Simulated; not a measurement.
Values are calculated unless marked as measured or tabulated.
Valence configurations of Rn+. Level of theory: scalar-relativistic Kohn-Sham, SCAN, spin-polarised, spherical densities, finite nucleus; open shells are filled with parallel spins first (spin-orbit coupling, left out, can overturn this in heavy ions); meta-GGA in the generalised Kohn-Sham scheme; Fermi nuclear charge, rms radius 5.6915 fm (a radial shooting solver on a logarithmic mesh with Libxc functionals). Energies are relative to [Hg] 6p5; eigenvalues in eV for spin up.

| valence | E (eV) | moment (Bohr magnetons) | e(4f) | e(5d) | e(6p) | e(6s) |
|---|---|---|---|---|---|---|
| [Hg] 6p5 | 0.000 | 1 | -228.25 | -56.563 | -16.726 | -31.811 |
| [Xe] 4f13.5 5d10 6s2 6p5.5 | 108.64 | 1 | -239.97 | -60.244 | -17.259 | -32.909 |
| [Xe] 4f14 5d9 6s2 6p6 | 41.955 | 1 | -235.47 | -61.974 | -17.667 | -33.675 |
| [Xe] 4f14 5d10 6s1 6p6 | 15.228 | 1 | -230.06 | -58.214 | -17.434 | -32.937 |
| [Xe] 4f14 5d9.5 6s1.5 6p6 | 28.478 | 1 | -232.76 | -60.092 | -17.558 | -33.331 |
| [Xe] 4f13 5d10 6s2 6p6 | 222.20 | 1 | -251.82 | -63.962 | -17.778 | -33.978 |
| [Xe] 4f14 5d9.5 6s2 6p5.5 | 20.653 | 1 | -231.86 | -59.277 | -17.203 | -32.761 |
| [Xe] 4f14 5d10 6s1.5 6p5.5 | 7.591 | 1 | -229.16 | -57.382 | -17.073 | -32.368 |
| [Xe] 4f13.5 5d9.5 6s2 6p6 | 130.62 | 1 | -243.61 | -62.968 | -17.721 | -33.826 |
| [Xe] 4f13.5 5d10 6s1.5 6p6 | 116.49 | 1 | -240.87 | -61.056 | -17.607 | -33.468 |

NIST lists [Hg] 6p5 as the ground configuration; this level of theory agrees among the configurations tried. The energies are those of spherical high-spin densities, not of single terms.

Cost: 10 timed runs behind this took 0.33 to 0.49 s of wall time each (median 0.39 s), on one thread (processor not recorded).
